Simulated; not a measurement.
Computed with an electronic-structure code on PBE0-D4/def2-TZVP structures; ΔE is electronic, products minus reactants. CCSD(T)/CBS is the MP2 limit (def2-TZVPP, def2-QZVPP) plus CCSD(T) − MP2 in def2-TZVPP, frozen cores. Functionals use def2-TZVPP. B3LYP here is the variant with VWN-RPA as its local correlation; programs differ in this. Elements past krypton have def2 core potentials. For Sn outer-core shells are correlated without core-valence functions, which leaves a few kJ/mol of doubt a bond. Each species was taken in one conformer, which may not be the lowest.

Reaction (substitution at a C–S bond): `[SiH3]SCS` + `[OH][SnH3]` → `SC[O][SnH3]` + `[SiH3]S`

Question: Is it downhill or uphill in electronic energy at CCSD(T)/CBS, and by how much? (An estimate is asked.)

Answer: The calculation gave: Uphill: ΔE = +4.4 kcal/mol.

Question: What do these levels give: B3LYP-D4, ωB97M-V, B3LYP, SCS-MP2/def2-TZVPP, HF/def2-QZVPP, SCS-MP2/def2-QZVPP? (Estimate.)

Answer: the program gave: B3LYP-D4 3.3, ωB97M-V 3.7, B3LYP 2.5, SCS-MP2/def2-TZVPP 4.4, HF/def2-QZVPP 1.5, SCS-MP2/def2-QZVPP 5.0 kcal/mol.

Largest T1 diagnostic among the species: 0.014.

In def2-TZVPP, CCSD(T) changes the Hartree–Fock value by +1.9 kcal/mol (the triples alone add +0.2 kcal/mol) and MP2 changes it by +3.8 kcal/mol. The D4 term adds +0.8 kcal/mol with B3LYP and +0.4 kcal/mol with PBE0; it sums over pairs of atoms, weighted by their polarisabilities, and B3LYP, whose exchange is more repulsive, gets the larger term.

Wall-clock times of runs on species here (6 to 10 atoms): PBE0-D4/def2-TZVPP single point (4 runs), 0.8 to 5.5 s each on 2 to 4 threads; wB97M-V/def2-TZVPP single point (4 runs), 3.2 to 21 s each on 2 to 4 threads; MP2/def2-QZVPP single point (3 runs), 5.5 to 34 s each on 2 to 4 threads; CCSD(T)/def2-QZVPP single point, 1.9 min on 4 threads. The processor was Arm Neoverse V1 (where recorded). Some hosts were shared with other jobs. The program was a development build.
